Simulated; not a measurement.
Isolated molecules relaxed with PBE0-D4/def2-TZVP; ΔE leaves out vibrations. CCSD(T)/CBS is the MP2 limit (def2-TZVPP, def2-QZVPP) plus CCSD(T) − MP2 in def2-TZVPP, frozen cores. This one scheme is used for every species. DFT in def2-TZVPP. def2 core potentials past Kr. For In outer-core shells are correlated without core-valence functions, which leaves a few kJ/mol of doubt a bond.

Reaction (formal exchange of groups at the Si–In bond): `[CH3][In]([SiH3])[Cl]` + `N#CSC#N` → `N#CS[SiH3]` + `[CH3][In]([Cl])[C]#N`

Question: Is it downhill or uphill in electronic energy at CCSD(T)/CBS, and by how much? (An estimate is asked.)

Answer: the program gave: Downhill: ΔE = -134.7 kJ/mol.

Question: What do these levels give: LDA (SPW92), BLYP-D4, r2SCANh-D4, B2PLYP, CCSD(T)/def2-SVP, CCSD(T)/def2-TZVPP? (Best estimate.)

Answer: The calculation gave: LDA (SPW92) -96.4, BLYP-D4 -110.2, r2SCANh-D4 -122.6, B2PLYP -128.5, CCSD(T)/def2-SVP -123.9, CCSD(T)/def2-TZVPP -135.5 kJ/mol.

Largest T1 diagnostic among the species: 0.016.

Leaving LDA and LC-ωPBE aside and taking each functional with its dispersion term where it has one, the values, not all of them listed here, spread over 32.4 kJ/mol, from BHLYP-D4 to PBE-D4. LDA lies +6.7 kJ/mol from PBE without D4. From BLYP to BHLYP (50 % exact exchange), in def2-TZVPP and without D4, ΔE moves by −26.4 kJ/mol.

Wall times of runs on species here (5 to 10 atoms): BLYP-D4/def2-TZVPP single point (4 runs), 1.1 to 2.9 s each on 2 to 4 threads; PBE0-D4/def2-TZVP vibrational analysis (4 runs), 48 s to 2.1 min each on 2 to 4 threads, plus one NVIDIA H100 GPU for one of the runs. They ran on AMD EPYC 7R13 or Intel Xeon Platinum 8488C (where recorded). Some hosts and some GPUs were shared, so the times are rough. The program was a development build.
